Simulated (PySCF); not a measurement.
**From orbital energies to the Hartree-Fock energy**

System: FS, charge -1, singlet, at a GFN2-xTB geometry (a state made from the parent by changing its charge). Level: HF/def2-SV(P) (PySCF). Sums are taken with unrounded values, so a last digit can differ.

Occupied orbital energies (Eh, each doubly occupied): -91.63402, -25.97858, -8.66229, -6.35199, -6.34641, -6.34641, -1.23558, -0.59089, -0.36177, -0.36177, -0.31648, -0.07120, -0.07120. One-electron energy -784.12009 Eh, nuclear repulsion 43.66929 Eh.

Work out the total energy, and say why twice the sum of orbital energies isn't the electronic energy.

Twice the sum of the occupied levels is -296.65719 Eh. It holds the one-electron energy once and the electron-electron energy twice, since each pair is counted from both sides: 2Σε = E1 + 2 E2. So E2 = (-296.65719 - (-784.12009))/2 = 243.73145 Eh, and E = E1 + E2 + E_nuc = -496.71935 Eh. PySCF's converged energy is -496.71935 Eh.
